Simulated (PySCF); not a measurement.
Cl$_{2}$Te (SMILES Cl[Te]Cl), singlet, at a GFN2-xTB geometry (all electrons, no relativity).

The PySCF input:
```python
from pyscf import gto, scf, dft

mol = gto.M(
    atom='''
Te   -0.01170558    0.01195986    0.61430806
Cl    1.11463884    1.32379797   -0.94476070
Cl   -1.07883353   -1.36038108   -0.93429926
''',
    basis='sto-3g',
    verbose=4,
)

mf = dft.RKS(mol)
mf.xc = 'lda,vwn'
mf.kernel()
mf.analyze()
```

Problem. What does this run give for the HOMO energy, total energy, number of basis functions, dipole moment, HOMO-LUMO gap, nuclear repulsion energy?

Solution. 
```
Item                               Value
-------------------------  -------------
HOMO energy                     -3.77 eV
total energy               -7450.6031 Eh
number of basis functions             45
dipole moment                     1.54 D
HOMO-LUMO gap                    2.29 eV
nuclear repulsion energy     445.9763 Eh
```
